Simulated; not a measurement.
Neutral roentgenium inside a hard spherical wall (all orbitals vanish at R), configuration held at [Rn] 5f14 6d10 7s1 and not refilled when levels cross. All-electron calculation, scalar-relativistic Kohn-Sham, PBE, spin-polarised, spherical densities, finite nucleus; open shells are filled with parallel spins first (spin-orbit coupling, left out, can overturn this in heavy ions); Fermi nuclear charge, rms radius 6.05 fm (estimated from 0.836 A^(1/3) + 0.57 fm). Program: a radial shooting solver on a logarithmic mesh with Libxc functionals. Eigenvalues in eV for spin up, with the zero of energy where the potential of the charges vanishes at infinity; a dash marks a level that is unbound or too diffuse for the functional's potential to be trusted. A positive occupied level is held by the wall or, in an anion where self-interaction has pushed it up, behind a barrier. The pressure on the wall is -dE/dV.

R (bohr)  E (hartree)  kinetic (hartree)    e(5f)    e(6p)   e(7s)   e(6d)  e(7p, empty)  e(7d, empty)  pressure (GPa)
free      -45781.1550          60104.990  -63.120  -56.127  -8.609  -6.537             -             -               0
12        -45781.1550          60104.990  -63.119  -56.127  -8.609  -6.537        -0.910         2.127        < 0.0001
10        -45781.1550          60104.991  -63.115  -56.122  -8.606  -6.533        -0.813         2.994         0.00162
7         -45781.1512          60105.028  -62.922  -55.935  -8.453  -6.367         0.051         6.797           0.273
5         -45781.0769          60105.537  -61.164  -54.273  -6.925  -4.894         3.884        16.810            11.3
4         -45780.7693          60107.223  -57.072  -50.545  -2.823  -1.433        11.690        32.185            93.3
3.5       -45780.2524          60109.734  -52.453  -46.480   2.553   2.644        21.004        48.030             301
3         -45778.9148          60115.773  -44.128  -39.368  14.041  10.530        39.741        76.572            1100
2.5       -45775.0262          60132.525  -28.268  -25.841  41.384  27.378        81.081        133.05            4920
2         -45761.4582          60188.455    5.507    5.941  117.02  69.988        184.25        260.98           29400
1.5       -45699.3223          60425.384   93.431   113.05  370.38  211.88        495.80        616.59          271000

Cost: 11 timed runs behind this took 0.31 to 0.38 s of wall time each (median 0.34 s), on one thread (processor not recorded).
